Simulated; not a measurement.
Reactions of `[F][Ge]([F])([F])[F]`.

Calculated with an electronic-structure code (gas phase, PBE0-D4/def2-TZVP geometries, no zero-point term in ΔE). CCSD(T)/CBS is the MP2 limit (def2-TZVPP, def2-QZVPP) plus CCSD(T) − MP2 in def2-TZVPP, frozen cores. This one scheme is used for every species, atoms too. Functionals use def2-TZVPP. No spin–orbit coupling; open shells (•) take unrestricted orbitals. Spin–orbit coupling would lower the free atoms: a little for F; clearly for Ge. For Br, Ge, Se outer-core shells are correlated without core-valence functions, so the limit isn't a true one: a few kJ/mol of doubt a bond, and 10 to 20 or more in all where bonds break to atoms. Scalar relativity is left out up to krypton. Each species was taken in one conformer, which may not be the lowest. Close contacts that the SMILES don't draw, and that count in the energies: Ge···O 2.15 Å in `CC(=O)[O][Ge]([F])([F])[F]`.

| reaction | CCSD(T)/CBS(def2) (eV) |
| --- | --- |
| `[F][Ge]([F])([F])[F]` + `CNC` → `C[N](C)[Ge]([F])([F])[F]` + H–F | ? |
| `[F][Ge]([F])([F])[F]` + H₂Se → `[F][Ge]([F])([F])[SeH]` + H–F | ? |
| `[F][Ge]([F])([F])[F]` → F• + `[F][Ge]([F])[F]`• | ? |
| `[F][Ge]([F])([F])[F]` + `CC(=O)O` → `CC(=O)[O][Ge]([F])([F])[F]` + H–F | 0.15 |
| `[F][Ge]([F])([F])[F]` + `[OH][Al-]1([F])[O]C(C(F)(F)F)=CC(C(F)(F)F)=[O+]1` → `[OH][Ge]([F])([F])[F]` + `FC(F)(F)C1=CC(C(F)(F)F)=[O+][Al-]([F])([F])[O]1` | -0.37 |
| `[F][Ge]([F])([F])[F]` + HBr → `[F][Ge]([F])([F])[Br]` + H–F | -0.23 |
| `[F][Ge]([F])([F])[F]` → 4 F• + Ge• | 20.05 |
| `[F][Ge]([F])([F])[F]` + NH₃ → `[NH2][Ge]([F])([F])[F]` + H–F | 0.19 |
| `[F][Ge]([F])([F])[F]` + H₂O → `[OH][Ge]([F])([F])[F]` + H–F | 0.10 |
| `[F][Ge]([F])([F])[F]` + HCl → `[F][Ge]([F])([F])[Cl]` + H–F | -0.15 |

Question: Fill in the missing values. (Estimate.)

Answer: Computed: `[F][Ge]([F])([F])[F]` + `CNC` → `C[N](C)[Ge]([F])([F])[F]` + H–F: +0.13 eV; `[F][Ge]([F])([F])[F]` + H₂Se → `[F][Ge]([F])([F])[SeH]` + H–F: -0.14 eV; `[F][Ge]([F])([F])[F]` → F• + `[F][Ge]([F])[F]`•: +5.74 eV.

Largest T1 diagnostic: 0.015, for `[OH][Al-]1([F])[O]C(C(F)(F)F)=CC(C(F)(F)F)=[O+]1`.

Wall-clock times of runs on species here (2 to 18 atoms): PBE0-D4/def2-TZVPP single point (19 runs), 0.15 to 8.5 s each on 2 to 11 threads, plus one NVIDIA H100 GPU for 4 of the runs; PBE0-D4/def2-TZVP vibrational analysis (17 runs), 0.8 s to 2.4 min each on 2 to 4 threads, plus one NVIDIA H100 GPU for 2 of the runs. They ran on various AMD EPYC, Arm Neoverse and Intel Xeon processors (where recorded). Some hosts and some GPUs were shared, so the times are rough. The program was a development build.
